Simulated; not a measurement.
Reactions of `C[SiH2][GeH2][PH2]`.

Isolated molecules relaxed with PBE0-D4/def2-TZVP; ΔE leaves out vibrations. CCSD(T)/CBS is the MP2 limit (def2-TZVPP, def2-QZVPP) plus CCSD(T) − MP2 in def2-TZVPP, frozen cores. DFT in def2-TZVPP. def2 core potentials past Kr. For Ge, Sb, Se outer-core shells are correlated without core-valence functions, which leaves a few kJ/mol of doubt a bond. Scalar relativity is left out up to krypton. One conformer a species, not always the lowest.

```tsv
reaction	B2PLYP (eV)
`C[SiH2][GeH2][PH2]` + `N[SiH2]F` → `F[SiH2]NP` + `C[SiH2][GeH3]`	0.50
`C[SiH2][GeH2][PH2]` + `[SeH][SiH2][SeH]` → `P[Se][SiH2][SeH]` + `C[SiH2][GeH3]`	0.09
`C[SiH2][GeH2][PH2]` + `CNC` → `CN(C)P` + `C[SiH2][GeH3]`	0.43
`C[SiH2][GeH2][PH2]` + `OCS` → `OCSP` + `C[SiH2][GeH3]`	0.08
`C[SiH2][GeH2][PH2]` + `[OH][SbH2]` → `P[O][SbH2]` + `C[SiH2][GeH3]`	0.34
`C[SiH2][GeH2][PH2]` + `C[Si](C)(O)Cl` → `C[SiH2][GeH2][OH]` + `C[Si](C)(P)Cl`	1.03
```

(1) Give the CCSD(T)/CBS values in the same order. (Best estimate.)

Largest T1 diagnostic: 0.015, for `P[O][SbH2]`.

Results:

(1) The program gave: 0.53, 0.09, 0.45, 0.10, 0.39, 1.04 eV.

Wall-clock times of runs on species here (5 to 13 atoms): PBE0-D4/def2-TZVPP single point (15 runs), 1.1 to 19 s each; PBE0-D4/def2-TZVP vibrational analysis (14 runs), 27 s to 7.7 min each. They ran on 2 to 4 threads of various AMD EPYC, Arm Neoverse and Intel Xeon processors (where recorded). Some hosts were shared, and the program was a development build.
